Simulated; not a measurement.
All-electron atom: the astatine ion At80+ in [He] 2s2 2p1 (the NIST ground configuration). Calculated with a radial shooting solver on a logarithmic mesh with Libxc functionals: scalar-relativistic Kohn-Sham, PBE, spin-unpolarised, spherical densities, point nucleus.

Radial electron density D(r) = 4 pi r^2 rho(r):

r (bohr),D(r) (e/bohr)
0.001511,25.35
0.00165,28.40
0.001816,32.07
0.001999,36.11
0.002183,40.15
0.002403,44.92
0.002645,50.05
0.002888,55.07
0.003179,60.84
0.0035,66.87
0.003821,72.56
0.004207,78.85
0.00463,85.09
0.005056,90.64
0.005566,96.35
0.006127,101.5
0.00669,105.5
0.007364,108.9
0.008106,111.1
0.008852,111.8
0.009744,111.1
0.01073,108.7
0.01171,105.0
0.01289,99.39
0.01419,92.43
0.0155,85.13
0.01706,76.62
0.01878,68.09
0.0205,60.77
0.02257,53.91
0.02484,48.71
0.02713,45.69
0.02986,44.36
0.03287,44.90
0.0359,46.61
0.03951,49.10
0.04349,51.38
0.0475,52.55
0.05228,52.15
0.05755,49.60
0.06284,45.38
0.06917,39.09
0.07614,31.71
0.08315,24.73
0.09153,17.62
0.1007,11.63
0.11,7.386
0.1211,4.129
0.1333,2.092
0.1456,1.021
0.1602,0.4171
0.1764,0.1500
0.1926,0.05194
0.212,0.01411

D(r) has 2 maxima, at r = 0.00892, 0.0490 bohr, and minima at 0.0303 bohr, inside which lie 2.15 electrons.

Cost: the calculation behind this took 0.04 s of wall time on one thread (processor not recorded).
